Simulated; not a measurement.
A set of 12 reactions (redistribution), with CCSD(T)/CBS values in kJ/mol:

| reaction | ΔE |
| --- | --- |
| `CCB(F)S` + `[SiH3][SiH2][GeH3]` → `FB(S)[SiH2][SiH3]` + `C[CH2][GeH3]` | 59.5 |
| `O[SiH](Cl)[O][GeH3]` + `C=C[SiH](C)O` → `C=C[Si@H](O)[Si@@H](O)Cl` + `C[O][GeH3]` | 253.6 |
| `N[SiH2]BF` + `S[CH2][ZnH]` → `FB[SiH2]S` + `N[CH2][ZnH]` | 31.3 |
| `O[Si]1(F)C[Se]1` + `N[SiH](F)Br` → `F[SiH]1C[Se]1` + `N[Si](O)(F)Br` | -13.7 |
| `[NH2][AlH][SiH2][SiH2]Cl` + `BN=C` → `C=[N][AlH][NH2]` + `B[SiH2][SiH2]Cl` | 96.9 |
| `NB(F)Br` + `[SeH][SiH]1[NH][AlH]1` → `NB(F)[SeH]` + `Br[SiH]1[NH][AlH]1` | -9.5 |
| `O=C[SiH](Cl)O[SiH3]` + `ClBBr` → `O=C[SiH2]O[SiH3]` + `ClB(Cl)Br` | 37.1 |
| `[AlH2][SiH2][GeH3]` + `CCC[TeH]` → `[AlH2][CH2]C[TeH]` + `C[SiH2][GeH3]` | -15.1 |
| `FC(F)(F)COBCl` + `[NH2][GaH2]` → `NBCl` + `FC(F)(F)C[O][GaH2]` | -20.2 |
| `[F][Hf]([F])([Cl])[Cl]` + `C#CBN=C` → `C#[C][Hf]([F])([Cl])[Cl]` + `C=NBF` | 72.2 |
| `[NH2][Ga]([F])[SH]` + `F[SiH2][SiH3]` → `[NH2][Ga]([SH])[SiH2]F` + `F[SiH3]` | -63.8 |
| `F[Si]1(F)CO1` + `[CH3][GeH]([F])[SeH]` → `F[Si]1([SeH])CO1` + `[CH3][GeH]([F])[F]` | 63.6 |

Program: an electronic-structure code. Geometries: PBE0-D4/def2-TZVP. ΔE: electronic, gas phase. CCSD(T)/CBS is the MP2 limit (def2-TZVPP, def2-QZVPP) plus CCSD(T) − MP2 in def2-TZVPP, frozen cores. This one scheme is used for every species. DFT in def2-TZVPP. B3LYP here is the variant with VWN-RPA as its local correlation; programs differ in this. def2 core potentials past Kr. For Br, Ga, Ge, Hf, Se, Te outer-core shells are correlated without core-valence functions, which leaves a few kJ/mol of doubt a bond. Scalar relativity is left out up to krypton. Each species was taken in one conformer, which may not be the lowest. Close contacts that the SMILES don't draw, and that count in the energies: Cl···B 2.28 Å in `B[SiH2][SiH2]Cl`.

(1) Give the mean, mean absolute and largest difference (level minus CCSD(T)/CBS, kJ/mol) for: r2SCAN-D4, PBE0-D4, B3LYP-D4, ωB97M-V, B2PLYP, PBE, r2SCAN, MP2/def2-TZVPP, SCS-MP2/def2-TZVPP, HF/def2-QZVPP, MP2/def2-QZVPP, SCS-MP2/def2-QZVPP, HF/CBS(def2), MP2/CBS(def2). (Estimate.)

The largest T1 diagnostic in the set is 0.016, for `BN=C` (customary mark 0.02).

CCSD(T)/CBS is a level of theory with its own doubt, and the functionals carry their triple-zeta basis error, so these figures describe this set and don't rank the functionals.

## Answers

(1) The calculation gave: 
| level | mean | mean absolute | largest |
| --- | --- | --- | --- |
| r2SCAN-D4 | 0.7 | 4.5 | 9.7 |
| PBE0-D4 | -0.3 | 6.8 | -19.3 |
| B3LYP-D4 | -0.6 | 4.5 | -12.6 |
| ωB97M-V | -0.9 | 2.9 | -8.3 |
| B2PLYP | 0.1 | 2.3 | 5.0 |
| PBE | -0.9 | 10.0 | -31.6 |
| r2SCAN | 0.8 | 4.5 | 9.9 |
| MP2/def2-TZVPP | -1.0 | 3.3 | 10.0 |
| SCS-MP2/def2-TZVPP | -1.2 | 2.7 | -6.9 |
| HF/def2-QZVPP | 3.1 | 6.2 | 14.6 |
| MP2/def2-QZVPP | -0.7 | 3.1 | 11.7 |
| SCS-MP2/def2-QZVPP | -0.8 | 2.5 | 6.8 |
| HF/CBS(def2) | 3.2 | 6.2 | 14.9 |
| MP2/CBS(def2) | -0.6 | 3.2 | 11.7 |

Wall-clock times of runs on species here (4 to 14 atoms): PBE0-D4/def2-TZVPP single point (48 runs), 0.45 to 6.5 s each on 2 to 4 threads, plus one NVIDIA H100 GPU for 2 of the runs; r2SCAN-D4/def2-TZVPP single point (48 runs), 0.7 to 12 s each on 2 to 4 threads, plus one NVIDIA H100 GPU for 2 of the runs; wB97M-V/def2-TZVPP single point (48 runs), 1.4 to 26 s each on 2 to 4 threads, plus one NVIDIA H100 GPU for 2 of the runs; MP2/def2-QZVPP single point (41 runs), 3.9 to 46 s each on 2 to 4 threads, plus one NVIDIA H100 GPU for 2 of the runs; PBE0-D4/def2-TZVP relaxation (48 runs), 2.3 s to 3 min each on 2 to 4 threads, plus one NVIDIA H100 GPU for 2 of the runs; PBE0-D4/def2-TZVP vibrational analysis (39 runs), 7.5 s to 5.1 min each on 2 to 4 threads. They ran on various AMD EPYC, Arm Neoverse and Intel Xeon processors (where recorded). Some hosts and some GPUs were shared, so the times are rough. The program was a development build.
